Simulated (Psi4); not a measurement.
Input for Psi4:
```
memory 2 GB

molecule mol {
0 1
Si   -0.731504    1.823058   -0.407917
P     0.188212   -0.173504   -0.737277
Si    1.864737   -0.162405    0.722091
Si   -1.275283   -1.529703    0.242275
H     0.236601    2.814525   -0.869990
H    -1.054774    2.071249    1.000379
H    -1.955103    1.860164   -1.204897
H     2.822957    0.836621    0.255715
H     2.443405   -1.503574    0.709543
H     1.428875    0.171890    2.081382
H    -0.684659   -2.865665    0.231555
H    -2.496811   -1.479831   -0.557180
H    -1.574971   -1.136111    1.622375
}

set {
  basis cc-pvdz
  reference rks
  scf_type pk
  puream true
  d_convergence 1e-8
  dft_radial_points 99
  dft_spherical_points 590
}

energy('r2scan')
print_variables()
```

**Question.** Give the number of basis functions at the level R2SCAN/cc-pVDZ in Psi4.

**Answer.** 117

**Question.** Estimate the dipole moment that R2SCAN/cc-pVDZ returns for this input.

**Answer.** 0.69 D

**Question.** Predict the total energy from R2SCAN/cc-pVDZ.

**Answer.** -1215.120835 Ha

**Question.** Give the nuclear repulsion energy at the level R2SCAN/cc-pVDZ.

**Answer.** 347.6884 Eh

**Question.** Roughly what does it cost on one core?

**Answer.** very roughly 110 core-seconds.
